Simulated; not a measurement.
Results of a calculation; reference values are marked as such.
Lv I, configuration [Rn] 5f14 6d10 7s2 7p4 (a chosen configuration; the ground configuration is not known). Level of theory: Dirac Kohn-Sham, SOGGA, spin-unpolarised, spherical densities, point nucleus; open shells are shared between the two j in proportion to 2j + 1 (a radial shooting solver on a logarithmic mesh with Libxc functionals).

Radial electron density D(r) = 4 pi r^2 rho(r):

| r (bohr) | D(r) (e/bohr) |
|---|---|
| 0.0007001 | 75.04 |
| 0.0008282 | 87.00 |
| 0.0009719 | 99.65 |
| 0.001141 | 113.5 |
| 0.001338 | 128.3 |
| 0.001571 | 143.9 |
| 0.001843 | 159.8 |
| 0.00218 | 176.4 |
| 0.002559 | 191.3 |
| 0.003003 | 204.4 |
| 0.003524 | 214.7 |
| 0.004135 | 221.3 |
| 0.004853 | 223.4 |
| 0.00574 | 220.5 |
| 0.006736 | 213.2 |
| 0.007905 | 202.9 |
| 0.009277 | 191.7 |
| 0.01089 | 183.0 |
| 0.01278 | 180.0 |
| 0.01499 | 184.8 |
| 0.01774 | 198.4 |
| 0.02081 | 215.7 |
| 0.02442 | 230.9 |
| 0.02866 | 236.8 |
| 0.03363 | 230.1 |
| 0.03947 | 214.2 |
| 0.04669 | 199.6 |
| 0.05479 | 199.9 |
| 0.0643 | 216.7 |
| 0.07546 | 237.3 |
| 0.08855 | 241.5 |
| 0.1039 | 220.0 |
| 0.1229 | 186.3 |
| 0.1442 | 171.4 |
| 0.1693 | 181.3 |
| 0.1986 | 192.2 |
| 0.2331 | 175.4 |
| 0.2736 | 133.3 |
| 0.3236 | 93.88 |
| 0.3798 | 81.33 |
| 0.4457 | 82.80 |
| 0.523 | 78.74 |
| 0.6137 | 64.36 |
| 0.7202 | 47.59 |
| 0.8452 | 34.93 |
| 0.9998 | 26.24 |
| 1.173 | 20.11 |
| 1.377 | 14.87 |
| 1.616 | 10.45 |
| 1.896 | 6.985 |
| 2.225 | 4.488 |
| 2.632 | 2.749 |
| 3.089 | 1.697 |
| 3.625 | 1.018 |
| 4.254 | 0.5720 |
| 4.992 | 0.2880 |
| 5.858 | 0.1263 |
| 6.929 | 0.04441 |
| 8.132 | 0.01316 |
| 9.543 | 0.003006 |
| 11.2 | 0.0005117 |

D(r) has 5 maxima, at r = 0.00481, 0.0287, 0.0844, 0.199, 0.456 bohr, and minima at 0.0126, 0.0506, 0.145, 0.389 bohr, inside which lie 2.32, 10.44, 30.33, 63.85 electrons.

Timing: the run behind this needed 0.3 s on one thread (processor not recorded).
